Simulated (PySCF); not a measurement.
How methods differ on the ionisation energy of Ra⁷¹⁺

Ra⁷¹⁺ [Ne] 3s2 3p5 (2P) → Ra⁷²⁺ [Ne] 3s2 3p4 (3P), as a difference of total energies. Calculation: PySCF 2.14, in an even-tempered Gaussian basis (17 s from 23 bohr⁻², ratio 2.5; 13 p from 30 bohr⁻², ratio 2.5; 4 d from 120 bohr⁻², ratio 2.7; 4 f from 180 bohr⁻², ratio 2.7); the spin-free X2C one-electron Hamiltonian (Gaussian nucleus). Correlated levels: outer shells: 1s2 frozen; virtual orbitals above 40 to 60 times the deepest correlated orbital energy dropped. The calculations carry no spin-orbit coupling.

```tsv
method	ionisation energy (eV)
UHF	9128.2
MP2 (outer shells)	9129.5
SCS-MP2 (outer shells)	9129.4
CCSD (outer shells)	9129.5
CCSD(T) (outer shells)	9129.5
```

Spin-orbit coupling is strong in these open shells (close to jj coupling). The scalar numbers leave it out and a first-order estimate fails, so it can dominate the gap to the real levels.

Breit and QED terms and the two-electron picture change are absent.

For comparison: 8880 ± 60 eV (theoretical estimate listed by NIST; NIST Atomic Spectra Database, ionization energies).
